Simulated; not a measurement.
`CC[N](C)[GaH2]` + `CCN` → `C[CH](N)[GaH2]` + ethylmethylamine  (formal exchange of groups at a Ga–N bond)

Calculated with an electronic-structure code (gas phase, PBE0-D4/def2-TZVP geometries, no zero-point term in ΔE). CCSD(T)/CBS is the MP2 limit (def2-TZVPP, def2-QZVPP) plus CCSD(T) − MP2 in def2-TZVPP, frozen cores. Functionals use def2-TZVPP. HSE06 is defined as in plane-wave codes. For Ga outer-core shells are correlated without core-valence functions, which leaves a few kJ/mol of doubt a bond. Scalar relativity is left out up to krypton. One conformer a species, not always the lowest. Close contacts that the SMILES don't draw, and that count in the energies: Ga···N 2.54 Å in `C[CH](N)[GaH2]`.

Is it downhill or uphill in electronic energy at CCSD(T)/CBS, and by how much? (An estimate is asked.)

The program gave: Uphill: ΔE = +86.1 kJ/mol.

What do these levels give: BLYP-D4, B97M-V, HSE06-D4, BHLYP-D4, PBE0, HF/def2-SVP? (Estimate.)

The calculation gave: BLYP-D4 81.9, B97M-V 84.2, HSE06-D4 79.9, BHLYP-D4 89.9, PBE0 77.9, HF/def2-SVP 96.6 kJ/mol.

Largest T1 diagnostic among the species: 0.014.

From PBE to PBE0 (25 % exact exchange), in def2-TZVPP and without D4, ΔE moves by +4.6 kJ/mol. The D4 term adds +4.1 kJ/mol with B3LYP and +2.3 kJ/mol with PBE0; it sums over pairs of atoms, weighted by their polarisabilities, and B3LYP, whose exchange is more repulsive, gets the larger term.

B3LYP here is the variant with VWN-RPA as its local correlation; programs differ in this.

Wall times of runs on species here (10 to 15 atoms): BLYP-D4/def2-TZVPP single point (4 runs), 0.95 to 3.4 s each on 2 to 4 threads; PBE0-D4/def2-TZVP vibrational analysis (4 runs), 47 s to 3.1 min each on 2 to 4 threads, plus one NVIDIA H100 GPU for one of the runs. They ran on AMD EPYC 7R13 or Intel Xeon 6975P-C (where recorded). Some hosts and some GPUs were shared with other jobs. The program was a development build.
